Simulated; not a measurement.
Two isomers of C2H10BNSi: A = `BCN[SiH2]C`, B = `CNB[SiH2]C`.

Computed with an electronic-structure code on PBE0-D4/def2-TZVP structures; ΔE is electronic, products minus reactants. CBS: MP2 limit from def2 TZ/QZ plus the TZ coupled-cluster correction, frozen cores. DFT in def2-TZVPP. B3LYP here is the variant with VWN-RPA as its local correlation; programs differ in this. One conformer a species, not always the lowest.

**Question.** Which is lower in electronic energy at CCSD(T)/CBS, and by how much? (Best estimate.)

**Answer.** Computed: B, by 88.4 kJ/mol.

**Question.** Give E(B) − E(A) in kJ/mol with CCSD/def2-TZVPP, B3LYP-D4, CCSD(T)/def2-TZVPP, B3LYP, B2PLYP, HF/def2-TZVPP, ωB97M-V. (Estimate.)

**Answer.** The calculation gave: CCSD/def2-TZVPP -87.7, B3LYP-D4 -89.0, CCSD(T)/def2-TZVPP -91.9, B3LYP -90.8, B2PLYP -88.6, HF/def2-TZVPP -68.6, ωB97M-V -83.4. None reverses the order clearly.

Largest T1 diagnostic: 0.013.

In def2-TZVPP, CCSD(T) changes the Hartree–Fock value by −23.3 kJ/mol (the triples alone add −4.2 kJ/mol) and MP2 changes it by −17.0 kJ/mol. From PBE to PBE0 (25 % exact exchange), in def2-TZVPP and without D4, E(B) − E(A) moves by +7.3 kJ/mol.

Wall-clock times of runs on species here (15 atoms): PBE0-D4/def2-TZVPP single point (2 runs), 2.7 to 3.9 s each; CCSD(T)/def2-TZVPP single point (2 runs), 6.9 to 18 min each. They ran on 4 threads of Arm Neoverse V1 or Intel Xeon Platinum 8581C. The hosts were shared, and the program was a development build.
